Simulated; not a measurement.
Input (X2C-CCSD(T)/cc-pVTZ-DK):

Input:
```yaml
crystal:
  periodic: [false, false, false]
  atoms:
    - {symbol: H, position_ang: [-0.00644574, -0.10946203, -1.95909442]}
    - {symbol: Si, position_ang: [0.00777314, 0.04938620, -0.50151211]}
    - {symbol: N, position_ang: [-0.01415663, -0.08751590, 0.99751557]}
    - {symbol: H, position_ang: [-0.00328183, 0.03066650, 1.99765498]}
basis:
  gaussian:
    orbitals: cc-pVTZ-DK
total_charge: 1
magnetization: {spin_polarized: false}
correlation: {method: ccsd_t, electrons: outside_noble_gas}
```

End of the output:

```
cycle   1  -8.25267566 eV  change    1.5e-1 eV  update   1.1e-1
cycle   2  -8.56254177 eV  change   -3.1e-1 eV  update   4.1e-2
cycle   3  -8.68322497 eV  change   -1.2e-1 eV  update   2.3e-2
cycle   4  -8.67121922 eV  change    1.2e-2 eV  update   6.2e-3
cycle   5  -8.67318834 eV  change   -2.0e-3 eV  update   2.7e-3
cycle   6  -8.67349657 eV  change   -3.1e-4 eV  update   6.5e-4
cycle   7  -8.67340015 eV  change    9.6e-5 eV  update   3.0e-4
cycle   8  -8.67349954 eV  change   -9.9e-5 eV  update   1.3e-4
cycle   9  -8.67346302 eV  change    3.7e-5 eV  update   6.4e-5
cycle  10  -8.67342348 eV  change    4.0e-5 eV  update   2.3e-5
cycle  11  -8.67343930 eV  change   -1.6e-5 eV  update   9.4e-6
cycle  12  -8.67343920 eV  change    9.9e-8 eV  update   3.1e-6
perturbative correction -0.46518843 eV, -0.0170953596 hartree
Total energy: -9392.78922398 eV, -345.1786373199 hartree
Relativity: scalar
```

It need not be the lowest isomer of its formula.
